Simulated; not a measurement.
`F[CH2][InH][F]`. The species carries charge 0 and has multiplicity 1. In takes the def2 core potential.

```xyz
7

F     1.5314    1.0402   -0.9109
C     0.3097    0.3876   -0.8916
In   -0.1845   -0.3626    1.0741
F    -1.9240   -1.2643    0.8775
H     0.3443   -0.4444   -1.6003
H    -0.4660    1.0839   -1.2218
H     0.3891   -0.4404    2.6731
```

(1) What are the harmonic wavenumbers in cm⁻¹ at PBE0-D4/def2-TZVP (finite differences of forces, unscaled)? (Estimate.)

(2) Is this a minimum?

(3) Give the ideal-gas thermochemistry at 298.15 K and 1 bar (rigid rotor, harmonic oscillator; point group Cs, symmetry number 1).

(4) Rotational constants (cm⁻¹)?

Answers

(1) The program gave: 46, 89, 234, 372, 451, 540, 573, 688, 1057, 1242, 1259, 1461, 1879, 3054, 3115.

(2) Yes, all 15 modes are real.

(3) Zero-point energy 96.1 kJ/mol; H(298) − E = 114.5 kJ/mol; entropy 341.9 J/(mol·K), of which translation 172.7, rotation 110.9, vibration 58.2; G(298) − E = 12.6 kJ/mol. Modes under 100 cm⁻¹ are hindered rotations or soft bends, so the harmonic entropy is rough.

(4) 0.3474, 0.0707, 0.0594.

Wall-clock times of runs on this molecule (7 atoms): PBE0-D4/def2-TZVP relaxation, 38 s; PBE0-D4/def2-TZVP vibrational analysis, 99 s. They ran on 2 threads of Arm Neoverse V2. The hosts were shared, so the times are rough. The program was a development build.
